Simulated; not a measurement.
The gradient vanishes at this geometry of [YH4]−.

```xyz
5

Y      0.0000     0.0000     0.3547
H      2.0452     0.0000    -0.0887
H      0.0000     2.0452    -0.0887
H     -2.0452     0.0000    -0.0887
H      0.0000    -2.0452    -0.0887
```
Charge -1, spin multiplicity 1.

Problem. Is this stationary point a minimum or a saddle point for PBE-D3(BJ)/def2-TZVPD with def2 ECPs, restricted? Give the evidence from the Hessian.

Solution. First-order saddle, 514i cm⁻¹. Vibrational wavenumbers (cm⁻¹): 514i, 273, 301, 301, 660, 1130, 1130, 1208, 1321. The lowest imaginary mode moves mainly H2, H3, H4, H5. Stepping along it and relaxing lowers the energy by 134.3 kJ/mol: the bonds are kept, in a shape that is tetrahedral (that point against this one: sorted bond angles differing by up to 46°), and the point group is then Td (minimum). The finite-difference Hessian keeps the D3 coordination weights fixed.
